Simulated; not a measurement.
## A family of molecules: the atomisation energy (no zero-point term)

One atom is swapped for its congeners: C5N4 (methanetetracarbonitrile) `N#CC(C#N)(C#N)C#N`; Si(CN)4; Ge(CN)4; Sn(CN)4. All are singlets with charge 0.

Shapes, held fixed at every level: PBE0-D4/def2-TZVP. Programs: an electronic-structure code. Values in eV.

```tsv
level	C5N4	Ge(CN)4	Sn(CN)4
HF/def2-SVP	30.87	28.72	27.20
PBE-D4/def2-TZVPP	53.78	50.24	48.79
B3LYP-D4/def2-TZVPP	50.38	47.33	45.93
MP2/def2-TZVPP	51.22	48.45	46.87
CCSD(T)/def2-SVP	47.49	44.31	42.84
CCSD/def2-TZVPP	46.42	44.02	42.63
CCSD(T)/def2-TZVPP	48.18	45.71	44.34
```

**Question.** Estimate the column for Si(CN)4 from its neighbours.

**Answer.** The mean of the neighbours at CCSD(T)/def2-TZVPP is 46.95 eV, against 47.32 from the run: the member lies nearer C. All rows: HF/def2-SVP 30.57; PBE-D4/def2-TZVPP 52.22; B3LYP-D4/def2-TZVPP 49.45; MP2/def2-TZVPP 50.17; CCSD(T)/def2-SVP 45.98; CCSD/def2-TZVPP 45.64; CCSD(T)/def2-TZVPP 47.32 eV. At CCSD(T)/def2-TZVPP the atomisation energy falls at every step, from 48.18 to 44.34 eV. Every level shows the same order. For atoms past krypton def2 sets carry core potentials with scalar relativity. Relativity is left out for Ge unless named. Correlated rows may include outer-core shells of Ge, Sn, which these sets cover unevenly. Spin-orbit coupling, which grows down the group, is left out (summed over each molecule's free atoms 0.02, 0.03, 0.13, 0.32 eV).

Timing: 16 timed runs behind this (inputs of 9 atoms) took 4.7 to 26 s of wall time each (median 16 s), on one NVIDIA H100 GPU, with 2 threads of AMD EPYC 7R13. Of these: PBE-D4/def2-TZVPP single point (4 runs), 5.5 to 17 s each; CCSD(T)/def2-TZVPP single point (4 runs), 13 to 26 s each. Each time covers all that its run computed. The hosts and some GPUs were shared with other jobs. The program was a development build.
